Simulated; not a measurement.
An input meant for C₁₀H₁₄Br₂O₄Zr (charge 0, singlet).

```yaml
crystal:
  periodic: [false, false, false]
  atoms:
    - {symbol: Zr, position_ang: [1.263490, 0.011050, 1.269778]}
    - {symbol: Br, position_ang: [1.009055, -0.172034, 3.809466]}
    - {symbol: Br, position_ang: [3.802496, 0.214195, 1.023555]}
    - {symbol: O, position_ang: [-0.901970, 0.063752, 1.064804]}
    - {symbol: C, position_ang: [-1.773849, 0.986784, 0.896919]}
    - {symbol: C, position_ang: [-3.210315, 0.538643, 0.835553]}
    - {symbol: C, position_ang: [-1.442736, 2.361039, 0.791759]}
    - {symbol: C, position_ang: [-0.127609, 2.843022, 0.907711]}
    - {symbol: C, position_ang: [0.182423, 4.311368, 0.835805]}
    - {symbol: O, position_ang: [0.889063, 2.065563, 1.091668]}
    - {symbol: H, position_ang: [-3.907993, 1.360867, 0.594110]}
    - {symbol: H, position_ang: [-3.311487, -0.273140, 0.087283]}
    - {symbol: H, position_ang: [-3.490482, 0.100692, 1.816521]}
    - {symbol: H, position_ang: [-2.253986, 3.085452, 0.644321]}
    - {symbol: H, position_ang: [-0.719105, 4.932270, 0.687217]}
    - {symbol: H, position_ang: [0.900890, 4.493420, 0.010255]}
    - {symbol: H, position_ang: [0.695555, 4.618705, 1.770305]}
    - {symbol: O, position_ang: [1.104958, -2.048010, 0.912386]}
    - {symbol: C, position_ang: [0.932679, -2.835884, -0.098326]}
    - {symbol: C, position_ang: [0.872001, -4.302031, 0.224216]}
    - {symbol: C, position_ang: [0.818820, -2.366376, -1.418103]}
    - {symbol: C, position_ang: [0.913318, -0.994131, -1.760702]}
    - {symbol: C, position_ang: [0.856235, -0.559357, -3.201453]}
    - {symbol: O, position_ang: [1.068449, -0.062076, -0.896147]}
    - {symbol: H, position_ang: [0.733867, -4.932073, -0.672626]}
    - {symbol: H, position_ang: [1.806267, -4.596606, 0.745185]}
    - {symbol: H, position_ang: [0.044048, -4.485082, 0.939666]}
    - {symbol: H, position_ang: [0.681732, -3.099087, -2.223703]}
    - {symbol: H, position_ang: [0.618170, -1.388358, -3.892271]}
    - {symbol: H, position_ang: [1.838041, -0.123621, -3.482385]}
    - {symbol: H, position_ang: [0.107967, 0.251024, -3.312767]}
basis:
  gaussian: {orbitals: def2-SVP, final_grid: {core_spheres: 1, valence_spheres: 1, degree: 5}}
hamiltonian: {xc: {name: wB97M-V}}
scf: {omitted_lower_state_checks: [starts]}
```

```sh
$ dft run in.yaml --threads 2 --pin off --events-out ev --progress --plain --max-ram 32768MiB --backend cuda --devices 0, --max-vram 18GiB
```

It prints (some lines left out):

```
Functional definition: wB97M-V
3647 factors; integrals over basis functions are off by at most 1.3e-3 eV
843 factors; integrals over basis functions are off by at most 8.1e-6 eV
mean field evaluation 1: about -160107.2227 eV, gradient 8.2e1 eV
mean field evaluation 2: about -160107.4372 eV, gradient 8.9e1 eV
mean field evaluation 4: about -160121.2056 eV, gradient 3.6e0 eV
mean field evaluation 8: about -160060.3899 eV, gradient 9.2e1 eV
mean field evaluation 16: about -160065.7278 eV, gradient 9.9e-3 eV
mean field -160065.72775218 eV, -5882.3069984457 hartree, gradient 3.1e-5 eV, S^2 0.000000; 0 other end points of the search recorded, 0 dependent functions left out
reference -160065.72794532 eV, -5882.3070055432 hartree; 94, 94 occupied and 267, 267 virtual orbitals, 3647 factors
Total energy: -160065.72794532 eV, -5882.3070055432 hartree
Checks for a lower state left out: starts
```

(1) What is wrong with this run?

## Answers

(1) The integration grid is far too coarse. The calculation finished and met its thresholds. The result belongs to that input, not to the species as meant.

Time and hardware: the calculation behind this (31 atoms in its input) took 15 s of wall time on one NVIDIA H100 GPU, with 2 threads of AMD EPYC 7R13. The host and GPU were shared, so the time is rough. The program was a development build.
